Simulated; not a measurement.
**Reading a saddle point**

A first-order saddle point of Si₄NH₁₂ClO₃, singlet, PBE0-D4/def2-TZVP, with one imaginary mode of 1070i cm⁻¹:

Si1  (0.542, 0.118, 0.839)
O2  (0.479, 0.206, -1.237)
Si3  (-0.838, 0.397, -2.207)
O4  (-1.040, 0.475, 0.798)
Si5  (-2.266, 0.717, 1.880)
O6  (1.108, -1.386, 0.693)
Si7  (1.380, -2.438, -0.550)
Cl8  (0.880, 0.360, 2.922)
H9  (1.247, 1.064, -0.844)
N10  (1.671, 1.439, 0.285)
H11  (-1.454, 1.739, -2.014)
H12  (-0.406, 0.280, -3.625)
H13  (-1.845, -0.653, -1.916)
H14  (-2.383, -0.427, 2.814)
H15  (-2.048, 1.977, 2.632)
H16  (-3.502, 0.833, 1.069)
H17  (1.774, -3.719, 0.085)
H18  (2.492, -1.961, -1.408)
H19  (0.160, -2.657, -1.364)
H20  (2.640, 1.276, 0.534)
H21  (1.409, 2.360, 0.614)
(Å)

Program: an electronic-structure code. Basis: def2-TZVPP and def2-QZVPP. Cores are frozen in the correlated methods. Extrapolation: Hartree–Fock as exp(−7.88 √X), correlation as X^−2.97.

(1) Which contacts change along the imaginary mode, and what lies on either side? (A judgement: the text doesn't fix the answer.)

(2) Which side is lower, and how far does the saddle lie above each? (An estimate is asked for; the value comes from the calculation.)

No T1 diagnostic of these runs exceeds 0.012.

## Answers

(1) By the calculation: The step is Si₄H₉ClO₃ ([SiH3][O][Si]([Cl])([O][SiH3])[O][SiH3]) + NH₃ → Si₃NH₈ClO₂ ([NH2][Si]([Cl])([O][SiH3])[O][SiH3]) + SiH₄O ([OH][SiH3]), with the molecules in contact on both sides. Shortening one way: Si1–N10, O2–H9; lengthening the same way: Si1–O2, H9–N10.
```csv
pair,one side (Å),saddle (Å),other side (Å)
Si1–N10,2.05,1.82,1.72
O2–H9,2.60,1.22,0.98
Si1–O2,1.65,2.08,3.36
H9–N10,1.01,1.26,1.90
```

(2) Computed: The side with Si1–O2, H9–N10 short is lower by 45.3 kJ/mol; the saddle lies 137.6 kJ/mol above it and 92.3 kJ/mol above the other (CCSD(T) at an estimated basis limit (MP2 extrapolated from triple and quadruple zeta, plus CCSD(T) − MP2 in triple zeta); electronic energies).

Labels in which every atom is bracketed show which atoms are joined, not bond orders.

For scale, one of the runs: CCSD(T)/def2-TZVPP, 502 basis functions, launched by `dft run in.yaml --threads 4 --pin off --events-out ev --progress --plain --max-ram 46080MiB --backend cuda --devices 0, --max-vram 37GiB`. Hardware: 4 CPU threads of an AMD EPYC 7R13 and a share of one NVIDIA H100, shared host. Wall time 110 s; peak host memory 2.5 GiB.
